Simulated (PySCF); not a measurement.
Field gradients from PBE0/pcSseg-1 densities (PySCF, non-relativistic) at GFN2-xTB geometries, isolated species, one conformer each; χzz is the principal value of largest magnitude, with Q(17O) = −0.0256 b, Q(14N) = 0.02044 b, Q(35Cl) = −0.0817 b. Where η is near 1, a small change in the tensor can flip the sign of χzz. GFN2-xTB bond lengths can be off by several hundredths of an ångström, more for odd bonds, and the gradients follow them. With so small a basis the couplings can be 20 % off.

Question: Rank these 17O sites by the size of the quadrupole coupling, smallest first.
A. The siloxane oxygen of `[SiH3]N[Si@H]1[SiH2]O[SiH2][SiH2][SiH2]1`
B. O6 (cyclic ether oxygen) in `[O:1]=[CH:2][O:3][C@@H:4]1[CH2:5][O:6][CH2:7][Si@H:8]([Cl:9])[O:10]1`
C. The carbonyl oxygen of `CC(C)C[C@](C)(F)C(=O)Cl`
D. The silanol oxygen of `N[Si@@H]1[SiH2][SiH2][SiH2][SiH2][Si@@H]1O`

Answer: A (6.913 MHz), D (9.178 MHz), C (9.717 MHz), B (12.11 MHz).

Question: Rank these 14N sites by the size of the quadrupole coupling, smallest first.
A. The nitrogen bridging silicon atoms of `[SiH3]N[Si@H]1[SiH2]O[SiH2][SiH2][SiH2]1`
B. The pyridine-type nitrogen of `CSc1ncc(C)cp1`
C. N5 (nitrogen bridging silicon atoms) in `[CH3:1][NH:2][Si@H:3]([SH:4])[N:5]([SiH3:6])[SiH3:7]`
D. The nitrile nitrogen of `C=CP(CC#N)c1ccsc1`
E. N9 (primary amine nitrogen) in `[CH3:1][N:2]([CH3:3])[SiH2:4][N:5]([CH3:6])[CH2:7][CH2:8][NH2:9]`

Answer: C (2.739 MHz), A (3.912 MHz), D (4.580 MHz), B (5.148 MHz), E (5.418 MHz).

Q: These 35Cl couplings (χzz in MHz, η) are listed in rising order: (-72.42, 0.03); (-65.59, 0.35); (-61.94, 0.27); (-38.44, 0.06). Assign them to: the chlorine bonded to C of `CC(C)C[C@](C)(F)C(=O)Cl`; the chlorine bonded to C of `O=C(Cl)/C(F)=C/[SiH3]`; the alkyl chlorine of `[SiH3][C@H]1C[C@H](Cl)C1`; the silicon-bound chlorine of `O=CO[C@@H]1COC[Si@H](Cl)O1`.

A: -72.42 MHz, η 0.03: the alkyl chlorine of `[SiH3][C@H]1C[C@H](Cl)C1`; -65.59 MHz, η 0.35: the chlorine bonded to C of `O=C(Cl)/C(F)=C/[SiH3]`; -61.94 MHz, η 0.27: the chlorine bonded to C of `CC(C)C[C@](C)(F)C(=O)Cl`; -38.44 MHz, η 0.06: the silicon-bound chlorine of `O=CO[C@@H]1COC[Si@H](Cl)O1`.

All sites together:

```
nucleus                                                                                              site  Vzz (au)     η  χzz (MHz)
    17O                                                    the carbonyl oxygen of CC(C)C[C@](C)(F)C(=O)Cl    -1.615  0.51      9.717
    17O                                   the siloxane oxygen of [SiH3]N[Si@H]1[SiH2]O[SiH2][SiH2][SiH2]1     1.149  0.05     -6.913
    17O  O6 (cyclic ether oxygen) in [O:1]=[CH:2][O:3][C@@H:4]1[CH2:5][O:6][CH2:7][Si@H:8]([Cl:9])[O:10]1     2.013  0.99     -12.11
    17O                                  the silanol oxygen of N[Si@@H]1[SiH2][SiH2][SiH2][SiH2][Si@@H]1O     1.526  0.52     -9.178
    14N                                                         the nitrile nitrogen of C=CP(CC#N)c1ccsc1    -0.954  0.02     -4.580
    14N   N9 (primary amine nitrogen) in [CH3:1][N:2]([CH3:3])[SiH2:4][N:5]([CH3:6])[CH2:7][CH2:8][NH2:9]    -1.128  0.12     -5.418
    14N                                                       the pyridine-type nitrogen of CSc1ncc(C)cp1    -1.072  0.23     -5.148
    14N                   the nitrogen bridging silicon atoms of [SiH3]N[Si@H]1[SiH2]O[SiH2][SiH2][SiH2]1    -0.815  0.31     -3.912
    14N      N5 (nitrogen bridging silicon atoms) in [CH3:1][NH:2][Si@H:3]([SH:4])[N:5]([SiH3:6])[SiH3:7]    -0.570  0.15     -2.739
   35Cl                                               the chlorine bonded to C of CC(C)C[C@](C)(F)C(=O)Cl     3.227  0.27     -61.94
   35Cl                                                 the chlorine bonded to C of O=C(Cl)/C(F)=C/[SiH3]     3.417  0.35     -65.59
   35Cl                                                    the alkyl chlorine of [SiH3][C@H]1C[C@H](Cl)C1     3.773  0.03     -72.42
   35Cl                                          the silicon-bound chlorine of O=CO[C@@H]1COC[Si@H](Cl)O1     2.002  0.06     -38.44
```

Timing: 10 timed runs behind this (PBE0/pcSseg-1 NMR shielding; inputs of 11 to 26 atoms) took 24 s to 2.7 min of wall time each (median 62 s), on one thread of various Arm Neoverse and Intel Xeon processors (where recorded). Some hosts were shared, so the times are rough.
